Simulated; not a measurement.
The numbers below are computed, except where a source is named.
Removal energies from neutral curium, [Rn] 5f8 7s2, by Delta-SCF beside the eigenvalue of the level emptied. Level of theory: scalar-relativistic Kohn-Sham, BLYP, spin-polarised, spherical densities, finite nucleus; Fermi nuclear charge, rms radius of each element as measured or else 0.836 A^(1/3) + 0.57 fm (a radial shooting solver on a logarithmic mesh with Libxc functionals). Open shells are filled with parallel spins first.

| removed from | final configuration | Delta-SCF (eV) | -eigenvalue (eV) |
|---|---|---|---|
| 7s | [Rn] 5f8 7s1 | 6.091 | 3.639 |
| 5f | [Rn] 5f7 7s2 | 6.225 | 0.920 |
| 6p | [Hg] 5f8 6p5 7s2 | 26.303 | 21.766 |
| 6s | [Xe] 4f14 5d10 5f8 6s1 6p6 7s2 | 55.484 | 50.378 |

Run times: 5 timed runs behind this needed 0.28 to 0.35 s of wall time each (median 0.31 s), on one thread (processor not recorded).
